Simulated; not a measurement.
Born–Oppenheimer molecular dynamics of CH₉AlN₂ (13 atoms, charge 0, multiplicity 1). It starts from a rough guess of a transition structure, not a stationary point.

These are results of UKS r2SCAN-D4/STO-3G, not measurements.

- ensemble: NVE (velocity Verlet)
- time step: 0.5 fs
- steps asked: 150
- starting velocities drawn for: 300 K
- seed: 583970

Frames 2.5 fs apart, positions in Å.

Velocities at 20.0 fs (Å/ps):

```
Al 2.36 -7.84 -5.69
N 11.92 -9.96 7.14
C -6.81 12.55 -0.93
H -10.79 -7.26 -13.81
H -0.27 -41.70 -1.04
H 3.75 -2.96 4.55
N -9.46 11.23 5.43
H 14.43 28.02 25.53
H 18.88 11.71 -10.39
H -9.14 10.12 -1.64
H 11.40 20.36 6.98
H -30.67 6.31 -8.47
H -13.96 18.07 -13.05
```

```xyz
13
Properties=species:S:1:pos:R:3 time_fs=20.0 energy_less_start_eV=-0.593 T=716
Al -0.601 1.240 0.341
N 0.682 0.088 0.030
C 1.010 -1.148 0.792
H -1.273 0.861 1.587
H -0.197 2.575 -0.151
H -0.066 -0.214 -0.905
N -1.188 0.413 -1.091
H 1.527 0.583 -0.239
H 0.150 -1.579 1.285
H 1.801 -0.967 1.536
H 1.400 -1.857 0.046
H -2.081 -0.044 -1.096
H -1.105 1.094 -1.862
13
Properties=species:S:1:pos:R:3 time_fs=22.5 energy_less_start_eV=-0.554 T=689
Al -0.597 1.223 0.330
N 0.718 0.060 0.048
C 1.000 -1.117 0.788
H -1.316 0.849 1.575
H -0.185 2.508 -0.150
H -0.066 -0.188 -0.887
N -1.215 0.440 -1.085
H 1.597 0.637 -0.185
H 0.156 -1.560 1.274
H 1.780 -0.944 1.542
H 1.433 -1.828 0.071
H -2.184 -0.036 -1.136
H -1.160 1.122 -1.909
13
Properties=species:S:1:pos:R:3 time_fs=25.0 energy_less_start_eV=-0.687 T=781
Al -0.595 1.210 0.328
N 0.762 0.040 0.058
C 1.004 -1.095 0.788
H -1.375 0.851 1.588
H -0.139 2.539 -0.149
H -0.078 -0.119 -0.871
N -1.255 0.459 -1.098
H 1.648 0.608 -0.134
H 0.094 -1.552 1.281
H 1.760 -0.924 1.574
H 1.468 -1.848 0.113
H -2.222 -0.002 -1.191
H -1.241 1.093 -1.938
13
Properties=species:S:1:pos:R:3 time_fs=27.5 energy_less_start_eV=-0.754 T=831
Al -0.597 1.203 0.336
N 0.807 0.040 0.056
C 1.017 -1.097 0.800
H -1.419 0.874 1.587
H -0.078 2.604 -0.128
H -0.086 -0.056 -0.880
N -1.306 0.473 -1.127
H 1.679 0.514 -0.098
H 0.061 -1.513 1.255
H 1.734 -0.910 1.629
H 1.492 -1.902 0.181
H -2.196 0.031 -1.226
H -1.312 1.050 -1.966
13
Properties=species:S:1:pos:R:3 time_fs=30.0 energy_less_start_eV=-1.156 T=1110
Al -0.599 1.203 0.349
N 0.840 0.054 0.042
C 1.035 -1.124 0.827
H -1.438 0.910 1.563
H -0.037 2.619 -0.068
H -0.087 -0.034 -0.920
N -1.351 0.484 -1.161
H 1.791 0.450 -0.113
H 0.076 -1.450 1.200
H 1.693 -0.905 1.694
H 1.500 -1.963 0.271
H -2.249 -0.030 -1.232
H -1.350 1.052 -2.039
13
Properties=species:S:1:pos:R:3 time_fs=32.5 energy_less_start_eV=-1.046 T=1035
Al -0.602 1.211 0.365
N 0.867 0.075 0.019
C 1.058 -1.161 0.860
H -1.445 0.944 1.542
H -0.030 2.569 0.027
H -0.088 -0.055 -0.982
N -1.390 0.495 -1.199
H 1.899 0.409 -0.171
H 0.053 -1.415 1.166
H 1.642 -0.912 1.760
H 1.507 -2.026 0.360
H -2.302 -0.130 -1.217
H -1.373 1.063 -2.106
13
Properties=species:S:1:pos:R:3 time_fs=35.0 energy_less_start_eV=-0.804 T=863
Al -0.604 1.222 0.381
N 0.896 0.095 -0.010
C 1.078 -1.194 0.894
H -1.461 0.960 1.553
H -0.038 2.520 0.130
H -0.099 -0.087 -1.041
N -1.424 0.500 -1.236
H 1.890 0.367 -0.246
H -0.002 -1.423 1.162
H 1.597 -0.929 1.831
H 1.529 -2.093 0.428
H -2.243 -0.168 -1.206
H -1.410 1.044 -2.125
13
Properties=species:S:1:pos:R:3 time_fs=37.5 energy_less_start_eV=-0.397 T=580
Al -0.608 1.233 0.394
N 0.919 0.103 -0.039
C 1.086 -1.220 0.925
H -1.484 0.949 1.592
H -0.033 2.558 0.215
H -0.131 -0.093 -1.072
N -1.444 0.503 -1.266
H 1.854 0.354 -0.342
H 0.008 -1.451 1.159
H 1.564 -0.951 1.895
H 1.559 -2.135 0.483
H -2.160 -0.187 -1.215
H -1.473 1.017 -2.150
13
Properties=species:S:1:pos:R:3 time_fs=40.0 energy_less_start_eV=-0.342 T=539
Al -0.611 1.242 0.406
N 0.927 0.095 -0.064
C 1.085 -1.234 0.949
H -1.491 0.917 1.620
H -0.024 2.660 0.283
H -0.183 -0.055 -1.073
N -1.442 0.507 -1.283
H 1.886 0.382 -0.464
H 0.064 -1.494 1.155
H 1.541 -0.975 1.930
H 1.588 -2.130 0.531
H -2.166 -0.275 -1.240
H -1.553 1.003 -2.212
13
Properties=species:S:1:pos:R:3 time_fs=42.5 energy_less_start_eV=-0.166 T=417
Al -0.613 1.252 0.416
N 0.924 0.075 -0.084
C 1.085 -1.233 0.964
H -1.470 0.869 1.613
H -0.050 2.733 0.337
H -0.248 0.011 -1.072
N -1.427 0.507 -1.290
H 1.874 0.398 -0.546
H 0.065 -1.560 1.160
H 1.529 -0.986 1.938
H 1.625 -2.095 0.562
H -2.153 -0.324 -1.271
H -1.625 0.972 -2.243
13
Properties=species:S:1:pos:R:3 time_fs=45.0 energy_less_start_eV=-0.413 T=589
Al -0.612 1.265 0.425
N 0.911 0.047 -0.100
C 1.084 -1.218 0.966
H -1.432 0.806 1.579
H -0.123 2.728 0.375
H -0.308 0.065 -1.104
N -1.407 0.502 -1.293
H 1.784 0.372 -0.550
H 0.036 -1.627 1.165
H 1.532 -0.968 1.944
H 1.681 -2.057 0.561
H -2.067 -0.287 -1.284
H -1.655 0.926 -2.213
13
Properties=species:S:1:pos:R:3 time_fs=47.5 energy_less_start_eV=-0.696 T=789
Al -0.607 1.278 0.432
N 0.878 0.013 -0.107
C 1.077 -1.195 0.956
H -1.402 0.725 1.549
H -0.226 2.685 0.393
H -0.337 0.079 -1.175
N -1.380 0.499 -1.289
H 1.750 0.341 -0.524
H 0.069 -1.657 1.154
H 1.535 -0.918 1.944
H 1.738 -2.006 0.540
H -2.005 -0.293 -1.252
H -1.637 0.917 -2.188
```

Of the whole run (75 fs, mean temperature of the second half 766 K): The conserved energy stayed within 0.33 meV per atom of its start (net change -0.083 meV per atom), so the integration is sound. The system heated up, since it started high on the potential surface and ran downhill. A run of 0.075 ps of so small a system gives no equilibrium averages. The orbitals stay closed-shell, which can raise the energy where a bond breaks towards radicals; this wasn't checked here. Limits of this set-up: minimal basis.

Time of the run: 14 min on 1 thread of Arm Neoverse V1 (shared host), peak memory 0.17 GiB.
